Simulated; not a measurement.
`C[N]([GeH3])BF` + `CCO` → `CCOBF` + `C[NH][GeH3]`  (ligand exchange at a B–N bond)

Computed with an electronic-structure code on PBE0-D4/def2-TZVP structures; ΔE is electronic, products minus reactants. CCSD(T)/CBS adds triple-zeta CCSD(T) − MP2 to the extrapolated MP2 energy (def2 sets, frozen cores). DFT in def2-TZVPP. For Ge outer-core shells are correlated without core-valence functions, which leaves a few kJ/mol of doubt a bond. Scalar relativity is left out up to krypton. Each species was taken in one conformer, which may not be the lowest.

```json
{"level": "PBE-D4", "ΔE (kcal/mol)": "-1.8", "difference from CCSD(T)/CBS": "0.2"}
{"level": "B97M-V", "ΔE (kcal/mol)": "-3.4", "difference from CCSD(T)/CBS": "-1.4"}
{"level": "BHLYP-D4", "ΔE (kcal/mol)": "-2.9", "difference from CCSD(T)/CBS": "-0.9"}
{"level": "ωB97X-V", "ΔE (kcal/mol)": "-2.6", "difference from CCSD(T)/CBS": "-0.6"}
{"level": "B2PLYP", "ΔE (kcal/mol)": "-3.0", "difference from CCSD(T)/CBS": "-1.0"}
{"level": "PBE-QIDH", "ΔE (kcal/mol)": "-2.1", "difference from CCSD(T)/CBS": "-0.1"}
{"level": "PBE", "ΔE (kcal/mol)": "-2.4", "difference from CCSD(T)/CBS": "-0.4"}
{"level": "revPBE", "ΔE (kcal/mol)": "-3.0", "difference from CCSD(T)/CBS": "-1.0"}
{"level": "r2SCAN", "ΔE (kcal/mol)": "-2.7", "difference from CCSD(T)/CBS": "-0.7"}
{"level": "LC-ωPBE", "ΔE (kcal/mol)": "-2.7", "difference from CCSD(T)/CBS": "-0.7"}
{"level": "CCSD/def2-SVP", "ΔE (kcal/mol)": "-3.9", "difference from CCSD(T)/CBS": "-1.9"}
{"level": "CCSD(T)/def2-SVP", "ΔE (kcal/mol)": "-3.7", "difference from CCSD(T)/CBS": "-1.7"}
{"level": "CCSD(T)/def2-TZVPP", "ΔE (kcal/mol)": "-1.8", "difference from CCSD(T)/CBS": "0.2"}
{"level": "HF/def2-QZVPP", "ΔE (kcal/mol)": "-5.4", "difference from CCSD(T)/CBS": "-3.4"}
{"level": "SCS-MP2/def2-QZVPP", "ΔE (kcal/mol)": "-2.4", "difference from CCSD(T)/CBS": "-0.4"}
{"level": "MP2/CBS(def2)", "ΔE (kcal/mol)": "-1.8", "difference from CCSD(T)/CBS": "0.2"}
{"level": "CCSD(T)/CBS", "ΔE (kcal/mol)": "-2.0", "difference from CCSD(T)/CBS": "0"}
```

Largest T1 diagnostic among the species: 0.012.

The D4 term adds +0.9 kcal/mol with B3LYP and +0.5 kcal/mol with PBE0; it sums over pairs of atoms, weighted by their polarisabilities, and B3LYP, whose exchange is more repulsive, gets the larger term. Leaving LDA and LC-ωPBE aside and taking each functional with its dispersion term where it has one, the values, not all of them listed here, spread over 1.8 kcal/mol, from B97M-V to revPBE-D4. LDA lies +1.1 kcal/mol from PBE without D4. In def2-TZVPP, CCSD(T) changes the Hartree–Fock value by +3.3 kcal/mol (the triples alone add +0.4 kcal/mol) and MP2 changes it by +3.6 kcal/mol.

B3LYP here is the variant with VWN-RPA as its local correlation; programs differ in this.

CCSD(T)/CBS has its own doubt, a few kJ/mol and more with outer-core shells, so smaller differences from it don't rank the levels.

Wall-clock times of runs on species here (9 to 12 atoms): revPBE-D4/def2-TZVPP single point (4 runs), 1.7 to 2.8 s each; BHLYP-D4/def2-TZVPP single point (4 runs), 2.3 to 6 s each; PBE0-D4/def2-TZVPP single point (4 runs), 2.1 to 4 s each; B97M-V/def2-TZVPP single point (4 runs), 5.5 to 14 s each; PBE0-D4/def2-TZVP relaxation (4 runs), 14 to 42 s each; CCSD(T)/def2-TZVPP single point (4 runs), 30 s to 3.3 min each. They ran on 2 to 4 threads of Intel Xeon Platinum 8488C (where recorded). Some hosts were shared, and the program was a development build.
